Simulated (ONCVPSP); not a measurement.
# Pseudopotential generation for lutetium (Lu): ONCV, PW91, scalar-relativistic.

| Item | Value |
| --- | --- |
| Element | lutetium (Lu) |
| Generator | ONCVPSP 4.0.1 |
| Type | optimised norm-conserving Vanderbilt (ONCV) |
| Functional | PW91 |
| Relativity | scalar-relativistic |
| Frozen core | [Kr] 4d10 |
| Valence charge | 25 |
| Reference configuration | 4f14 5s2 5p6 5d2 6s1 |
| Partial waves | 5s+6s: rc 1.85 bohr, ncon 4, nbas 6, qcut 7.9 1/bohr, 2 projectors; 5p: rc 1.70 bohr, ncon 5, nbas 9, qcut 6.6 1/bohr, 2 projectors, debl 0.5 Ha; 5d: rc 2.75 bohr, ncon 4, nbas 8, qcut 5.1 1/bohr, 2 projectors, debl 2 Ha; 4f: rc 1.25 bohr, ncon 5, nbas 9, qcut 13.5 1/bohr, 3 projectors, debl 3.3 Ha |
| Local potential | polynomial inside 0.80 bohr (lpopt 3, dvloc0 0 Ha) |
| Core correction | none |

All-electron outer shells of the reference configuration (PW91, scalar-relativistic, ld1.x):

| shell | level (eV) | outermost node (bohr) | outermost maximum (bohr) |
| --- | --- | --- | --- |
| 4d | -191.01 | 0.23 | 0.48 |
| 5s | -60.11 | 0.57 | 1.04 |
| 5p | -30.79 | 0.61 | 1.19 |
| 4f | -8.72 | – | 0.47 |
| 6s | -4.47 | 1.42 | 3.08 |
| 5d | -1.38 | 0.68 | 1.89 |

Does this generation succeed?

No. ONCVPSP 4.0.1 stopped with "test_data: must have ncon+3 <= nbas <= ncon+5, l= 0": the input breaks a rule of the program on the basis size: nbas must lie between ncon + 3 and ncon + 5.

Cost: the ONCVPSP run behind this lasted 0.01 s of wall time on one thread (processor not recorded).
